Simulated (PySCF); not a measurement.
A series of related molecules.

All values: CAM-B3LYP/def2-SVPD (PySCF) at PBE0-D3(BJ)/def2-SVP geometries, gas phase, one conformer each. Core orbitals are frozen in the response; Δα² is half the sum of the squared differences of the principal polarisabilities. Atoms past krypton carry effective core potentials. The calculation is non-relativistic apart from the core potentials, for bromine too.

(1) Rank by dipole moment, lowest first.
A. Cu(py)F, `[F][Cu]<-[n]1ccccc1`
B. Cu(py)I, `[I][Cu]<-[n]1ccccc1`
C. Cu(py)(OH), `[OH][Cu]<-[n]1ccccc1`

(2) Rank by HOMO–LUMO gap, lowest first.
A. Cu(py)I (`[I][Cu]<-[n]1ccccc1`)
B. Cu(py)Br (`[Br][Cu]<-[n]1ccccc1`)
C. Cu(py)F (`[F][Cu]<-[n]1ccccc1`)
D. Cu(py)(OH) (`[OH][Cu]<-[n]1ccccc1`)

(3) Rank by mean static polarisability, lowest first.
A. Cu(py)Br (`[Br][Cu]<-[n]1ccccc1`)
B. Cu(py)F (`[F][Cu]<-[n]1ccccc1`)
C. Cu(py)I (`[I][Cu]<-[n]1ccccc1`)
D. Cu(py)(OH) (`[OH][Cu]<-[n]1ccccc1`)

Results:

(1) C (9.14 D), A (10.21 D), B (10.98 D).

(2) A (5.87 eV), D (6.10 eV), B (6.33 eV), C (6.59 eV).

(3) B (12.44 Å³), D (13.77 Å³), A (16.27 Å³), C (18.66 Å³).

All values together:

```csv
SMILES,formula,μ (D),HOMO (eV),LUMO (eV),α (Å³),Δα (Å³),electrons,α per electron (Å³),ΔSCF removal energy (eV)
[OH][Cu]<-[n]1ccccc1,C5H6CuNO,9.14,-7.14,-1.04,13.77,8.32,80,0.172,–
[I][Cu]<-[n]1ccccc1,C5H5CuIN,10.98,-7.13,-1.26,18.66,11.58,124,0.150,8.02
[F][Cu]<-[n]1ccccc1,C5H5CuFN,10.21,-7.76,-1.18,12.44,7.19,80,0.156,–
[Br][Cu]<-[n]1ccccc1,C5H5BrCuN,10.95,-7.59,-1.26,16.27,10.10,106,0.153,–
```

Conformers: `[OH][Cu]<-[n]1ccccc1` (singlet state); `[I][Cu]<-[n]1ccccc1` (singlet state); `[F][Cu]<-[n]1ccccc1` (singlet state); `[Br][Cu]<-[n]1ccccc1` (singlet state).

A dash marks a removal energy that wasn't run or isn't settled.

Time and hardware: 4 timed runs behind this (TDDFT CAM-B3LYP/def2-SVPD; inputs of 13 to 14 atoms) needed 2.1 to 5 min of wall time each, on one thread of various Arm Neoverse and Intel Xeon processors. The hosts were shared with other jobs.
